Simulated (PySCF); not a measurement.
Spectra and structures to be paired. Method used: TDDFT B3LYP/def2-SVPD, vertical, gas phase, core orbitals frozen in the response in PySCF. Geometries: GFN2-xTB; one conformer of each isolated species. Triplets are in the Tamm–Dancoff approximation.

A. `ClC(=O)[C@H]1[C@@H](C1)C(Cl)=O`
B. `CS[SiH2]P[SiH2]P`
C. `C[C@@H]1CS[C@H](F)C1`
D. `C=C(C(=O)O)C(Cl)(Cl)Cl`
E. `Cc1pccnc1C#N`

Lowest singlet levels (six at most, fewer where fewer were computed) with oscillator strengths:

1. 4.90 eV (f 0.006); 5.11 eV (f 0.002); 5.53 eV (f 0.002); 5.68 eV (f 0.003); 5.72 eV (f 0.001); 5.82 eV (f 0.028); T1 4.63 eV
2. 4.90 eV (f 0.004); 4.99 eV (f 0.000); 5.85 eV (f 0.015); 6.13 eV (f 0.002); 6.28 eV (f 0.036); 6.34 eV (f 0.015); T1 4.43 eV
3. 5.38 eV (f 0.001); 5.86 eV (f 0.016); 6.50 eV (f 0.019); 6.69 eV (f 0.012); 7.03 eV (f 0.008); 7.10 eV (f 0.015); T1 4.95 eV
4. 4.52 eV (f 0.000); 5.15 eV (f 0.002); 5.47 eV (f 0.032); 5.67 eV (f 0.000); 6.03 eV (f 0.003); 6.11 eV (f 0.000); T1 3.89 eV
5. 3.83 eV (f 0.005); 4.43 eV (f 0.043); 4.47 eV (f 0.002); 4.90 eV (f 0.005); 5.12 eV (f 0.025); 5.50 eV (f 0.003); T1 3.27 eV

Task: Match each spectrum to its molecule.

Result: 1 = B, 2 = A, 3 = C, 4 = D, 5 = E.
- A: S1 at 4.90 eV, HOMO→LUMO (81%), HOMO→LUMO+1 (10%); Löwdin shares by element: HOMO oxygen 53%, chlorine 26% or more, carbon 6% or more (atoms not listed hold the other 16%); LUMO carbon 38% or more, oxygen 31% (atoms not listed hold the other 30%); HOMO -8.66 and LUMO -2.39 eV.
- B: S1 at 4.90 eV, HOMO→LUMO+1 (68%), HOMO→LUMO (24%); Löwdin shares by element: HOMO sulfur 68%, carbon 10%, silicon 9% or more; LUMO silicon 31%, phosphorus 15% or more, sulfur 13% (atoms not listed hold the other 41%); HOMO -6.57 and LUMO -0.65 eV.
- C: S1 at 5.38 eV, HOMO→LUMO (57%), HOMO→LUMO+1 (40%); Löwdin shares by element: HOMO sulfur 70%, carbon 17% or more; LUMO sulfur 37%, carbon 16% or more, hydrogen 8% or more (atoms not listed hold the other 40%); HOMO -6.51 and LUMO 0.13 eV.
- D: S1 at 4.52 eV, HOMO→LUMO (94%); Löwdin shares by element: HOMO oxygen 58%, chlorine 24% or more (atoms not listed hold the other 18%); LUMO carbon 64% or more, oxygen 12% or more (atoms not listed hold the other 24%); HOMO -8.16 and LUMO -2.37 eV; point group Cs, 3 of its 6 listed states under f = 0.0005.
- E: S1 at 3.83 eV, HOMO→LUMO (98%); Löwdin shares by element: HOMO nitrogen 43% or more, carbon 20% or more, phosphorus 15% (atoms not listed hold the other 22%); LUMO phosphorus 30%, carbon 28% or more, nitrogen 18% or more (atoms not listed hold the other 24%); HOMO -7.85 and LUMO -2.86 eV; point group Cs.
A and B have S1 within 0.01 eV of each other; their strongest listed levels stand at 6.28 eV (f 0.036) and 5.82 eV (f 0.028).

Timing: 5 timed runs behind this (TDDFT B3LYP/def2-SVPD; inputs of 12 to 16 atoms) needed 53 to 90 s of wall time each (median 76 s), on one thread of Arm Neoverse N1 or Arm Neoverse V1 (where recorded). Some hosts were shared with other jobs, which can slow a run.
